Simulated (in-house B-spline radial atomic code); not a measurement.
## RPA and G0W0 on B3LYP (VWN-RPA): No²⁺

Configuration [Rn] 5f14, mean-field start B3LYP (VWN-RPA). Computed with an all-electron radial atomic-structure program (B-spline basis): all electrons, scalar-relativistic (spin-free one-electron X2C), finite nucleus, each spin shell either full or empty, empty states to l = 9 with an (l + 1/2)⁻⁴ tail; G0W0 by contour deformation at full frequency.

Without the two-electron picture change, the correlation of inner shells comes somewhat too large for so heavy an element.

Command:
```bash
python run_gw.py task.json out
```
Settings (radii: box in bohr, nucleus in fm):
```
Z                        102
electrons                100
configuration            [Rn] 5f14
hamiltonian              x2c
method                   b3lyp
lmax                     9
rms_radius               5.89892
spin_polarised           False
box_radius               17.55
intervals                68
```

Run time, properties included: 9.3 s on 1 thread of Intel(R) Xeon(R) Platinum 8375C CPU @ 2.90GHz, with other jobs on the host.

Energies (hartree):

```
                                     term         value
                         mean-field total  -36599.51632
Hartree-Fock functional on these orbitals  -36588.35051
                      direct second order       -11.326
                    second-order exchange        2.7101
                         SOSEX correction        2.5155
```

Q: What is the RPA correlation energy, and what remains with SOSEX?

A: RPA gives -9.7194 hartree (-2.64 eV per electron); RPA + SOSEX gives -7.2039, and the second-order doubles -8.6161 hartree (no singles). SOSEX takes back 26 % of the RPA value.

Quasi-particle levels (eV):

```json
{"level": "5f", "occupied": "yes", "mean field": "-22.545", "Σx - vxc": "-7.25", "Σc": "?", "QP weight": "?", "G0W0": "?"}
{"level": "6p", "occupied": "yes", "mean field": "-42.74", "Σx - vxc": "-5.72", "Σc": "-0.26", "QP weight": "0.882", "G0W0": "-48.73"}
{"level": "7s", "occupied": "no", "mean field": "-15.545", "Σx - vxc": "3.99", "Σc": "-1.35", "QP weight": "0.974", "G0W0": "-12.911"}
```

G0W0 = mean field + (Σx - vxc) + Σc, with Σc (partial-wave tail included) taken at the quasi-particle energy. Only the outer levels were computed. Levels of low weight are left out.

Q: Where does G0W0 put 5f?

A: At -28.189 eV, with Σc = 1.61 eV and a quasi-particle weight of 0.890. The tabulated removal energy is 25.8 ± 0.4 eV (NIST, semi-empirical); the calculation leaves out spin-orbit coupling, Breit and QED terms, and what these don't explain is the method's own error.
